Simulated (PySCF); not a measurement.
AuCl (SMILES [Cl][Au]), singlet, at a GFN2-xTB geometry (such geometries of metal compounds can be far from the true shape) (core potentials on Au); HF/def2-SV(P) (PySCF).

Starting point, a job that works:

Input for PySCF:
```python
from pyscf import gto, scf

mol = gto.M(
    atom='''
Au   -0.000000   -0.000000   -0.396080
Cl    0.000000    0.000000    1.840608
''',
    basis='def2-sv(p)',
    ecp={'Au': 'def2-sv(p)'},
    charge=0,
    spin=0,
    verbose=4,
)

mf = scf.RHF(mol)
mf.kernel()
mf.analyze()
```

It converges to -594.15680 Eh.

Edit:
```diff
     atom='''
-Au   -0.000000   -0.000000   -0.396080
-Cl    0.000000    0.000000    1.840608
+Au   -0.00000000   -0.00000000   -0.74848291
+Cl    0.00000000    0.00000000    3.47824415
 ''',
```

**Question.** What happens when this is run?

**Answer.** Coordinates in bohr were typed where the program reads ångström. The run ends without an error, but with the wrong result: -594.03433 Eh against -594.15680 Eh for the correct input (76.8 kcal/mol). Signs: nuclear repulsion 40.44 Eh in place of 76.42 Eh.

Edit:
```diff
     atom='''
-Au   -0.000000   -0.000000   -0.396080
-Cl    0.000000    0.000000    1.840608
+Au   -0.00000000   -0.00000000   -0.39608010
+CI    0.00000000    0.00000000    1.84060754
 ''',
```

**Question.** What happens when this is run?

**Answer.** The element symbol of atom 2 was typed as CI. The program stops before any SCF cycle: `RuntimeError: Unsupported atom symbol CI`.

Edit:
```diff
     spin=0,
+    unit='Bohr',
 )
```

**Question.** Predict the outcome of the edited job.

**Answer.** unit='Bohr' was typed over coordinates in ångström. The run ends without an error, but with the wrong result: -591.32972 Eh against -594.15680 Eh for the correct input (2.83 Eh). Signs: nuclear repulsion 144.41 Eh in place of 76.42 Eh.

Edit:
```diff
     ecp={'Au': 'def2-sv(p)'},
-    charge=0,
+    charge=1,
     spin=0,
```

**Question.** What happens when this is run?

**Answer.** The charge was typed as 1. The program stops before any SCF cycle: `RuntimeError: Electron number 35 and spin 0 are not consistent`.
